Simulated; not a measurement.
Basis sets compared for MoCp(NO)2H (C5H6MoN2O2). Charge 0, multiplicity 1. Geometry PBE0-D4/def2-SVP. The program on 4 threads of Arm Neoverse V2 on a shared host; times are rough, and most runs start from earlier orbitals.

```xyz
16

Mo    0.221   -0.797    0.288
C    -0.961    0.516   -1.302
C     0.386    0.977   -1.251
C     0.618    1.511    0.045
C    -0.585    1.380    0.797
C    -1.556    0.765   -0.036
H    -1.452    0.059   -2.160
H     1.106    0.941   -2.067
H     1.548    1.955    0.398
H    -0.737    1.701    1.827
H    -2.581    0.529    0.244
N     1.222   -1.230    1.734
O     1.892   -1.427    2.661
N     0.815   -2.212   -0.674
O     1.214   -3.065   -1.353
H    -1.150   -1.602    0.850
```

In the def2 sets Mo takes a core potential; there is no spin–orbit coupling.

Binding counts from free atoms (Mo septet, C triplet, H doublet, N quartet, O triplet) in the same basis, without a counterpoise term.

| level | functions | energy (Eh) | HOMO (eV) | LUMO (eV) | binding per atom (eV) | wall time |
| --- | --- | --- | --- | --- | --- | --- |
| PBE-D4/def2-SVP | 187 | -521.5094 | -5.21 | -3.50 | 4.93 | 3.2 s |
| PBE0-D4/def2-SVP | 187 | -521.4277 | -6.38 | -2.71 | 4.65 | 4.9 s |

Task: Estimate the rows for PBE-D4/def2-TZVP, PBE0-D4/def2-TZVP (with forces).

Result: 
| level | functions | energy (Eh) | HOMO (eV) | LUMO (eV) | binding per atom (eV) | wall time |
| --- | --- | --- | --- | --- | --- | --- |
| PBE-D4/def2-TZVP | 355 | -522.0424 | -5.28 | -3.55 | 4.86 | 7 s |
| PBE0-D4/def2-TZVP (with forces) | 355 | -521.9615 | -6.38 | -2.71 | 4.59 | 18 s |
